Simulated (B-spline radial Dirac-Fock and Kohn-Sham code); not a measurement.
## EELS cross sections of the Rn O1 edge

System: neutral radon, [Xe] 4f14 5d10 6s2 6p6. Model: the first Born approximation with generalised oscillator strengths from a Dirac-Hartree-Slater potential (longitudinal and transverse terms; continuum final states only, so no white lines or fine structure). Program: a radial finite-basis atomic code. The edge is taken at 214.0 eV (tabulated value).

Input of the calculation (task.json; shells as n, l, electrons):

```json
{"items": [{
  "Z": 86,
  "q": 0,
  "cfg": [[1, 0, 2], [2, 0, 2], [2, 1, 6], [3, 0, 2], [3, 1, 6], [3, 2, 10], [4, 0, 2], [4, 1, 6], [4, 2, 10], [4, 3, 14], [5, 0, 2], [5, 1, 6], [5, 2, 10], [6, 0, 2], [6, 1, 6]],
  "A": 222,
  "rrms": 5.6915,
  "do": "eels",
  "beams": [[60, 50], [80, 100], [100, 10], [100, 50], [100, 100], [120, 5], [120, 50], [120, 100], [200, 5], [200, 20], [200, 50], [200, 100], [300, 10], [300, 20]],
  "edges": {"O1": 214.0}
}]}
```

Launch: `python xray2_run.py task.json out`

Partial cross sections σ(β, Δ) in barn, integrated over a window Δ above the edge and up to the collection semi-angle β, for parallel illumination:

| E₀ (kV) | β (mrad) | Δ = 25 eV | Δ = 50 eV | Δ = 100 eV | Δ = 200 eV | Δ = 300 eV |
| --- | --- | --- | --- | --- | --- | --- |
| 60 | 50 | 2010 | 3370 | 4990 | 6430 | 7030 |
| 80 | 100 | 2180 | 3780 | 6010 | 8780 | 10300 |
| 100 | 10 | 243 | 437 | 719 | 1060 | 1250 |
| 100 | 50 | ? | ? | ? | ? | ? |
| 100 | 100 | 1840 | 3190 | 5080 | 7430 | 8710 |
| 120 | 5 | 145 | 265 | 444 | 655 | 764 |
| 120 | 50 | 1550 | 2670 | 4160 | 5770 | 6440 |
| 120 | 100 | 1610 | 2800 | 4460 | 6530 | 7660 |
| 200 | 5 | 138 | 253 | 426 | 636 | 752 |
| 200 | 20 | 617 | 1030 | 1510 | 1980 | 2220 |
| 200 | 50 | 1160 | 2020 | 3210 | 4660 | 5390 |
| 200 | 100 | 1160 | 2020 | 3220 | 4720 | 5540 |
| 300 | 10 | 263 | 449 | 698 | 988 | 1150 |
| 300 | 20 | 691 | 1160 | 1740 | 2280 | 2520 |

Task: Give the row for 100 kV and 50 mrad.

Result: 1690 b for 25 eV, 2900 b for 50 eV, 4460 b for 100 eV, 6050 b for 200 eV, 6690 b for 300 eV.
